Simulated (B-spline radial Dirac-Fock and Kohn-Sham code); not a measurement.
Auger decay of the N1 hole in No³⁺

System: nobelium as No³⁺, [Rn] 5f13, inside a Watson sphere of charge -3 and radius 2 Å (a model of the Madelung potential; inside it an electron's potential energy is raised by 21.6 eV).

Model: one-electron (LDA, Dirac) transition rates at Dirac-Fock energies. Program: a radial B-spline solver. Kinetic energies are configuration averages from the vacuum level; the two-hole energies are estimated from single-hole states.

| transition | kinetic energy (eV) | width (meV) | share (%) |
| --- | --- | --- | --- |
| N1-N2O4 | 1.37 | 705 | 4.4 |
| N1-N2O5 | 17.81 | 2360 | 14.7 |
| N1-N3O1 | 91.28 | 754 | 4.7 |
| N1-N2O6 | 166.6 | 1130 | 7.0 |
| N1-N2O7 | 169.3 | 1230 | 7.6 |
| N1-N3O2 | 179.7 | 957 | 5.9 |
| N1-N3O3 | 291.7 | 663 | 4.1 |
| N1-N4O1 | 415.8 | 348 | 2.2 |
| N1-N3O4 | 422.6 | 532 | 3.3 |
| N1-N3O5 | 439.6 | 656 | 4.1 |
| N1-N5O1 | 489.9 | 477 | 3.0 |
| N1-N6N7 | – | 335 | 2.1 |
| N1-N6O1 | – | 417 | 2.6 |
| N1-N7O1 | – | 536 | 3.3 |
| N1-N6O3 | – | 316 | 2.0 |
| N1-N7O3 | – | 306 | 1.9 |

A dash stands for an energy that rests on an unreliable hole state.

Coster-Kronig rates are the weakest part of this model and often come out 1.5 to 2.5 times too large. The listed channels hold 73 % of the non-radiative rate. Summed by principal shells, of 16.1 eV in all: NNO 80.3 %, NNP 8.5 %, NNN 7.1 %, NOO 3.5 %, NOP 0.6 %.

Values without a named source are computed, but for edge energies of neutral atoms, which are taken from tables.
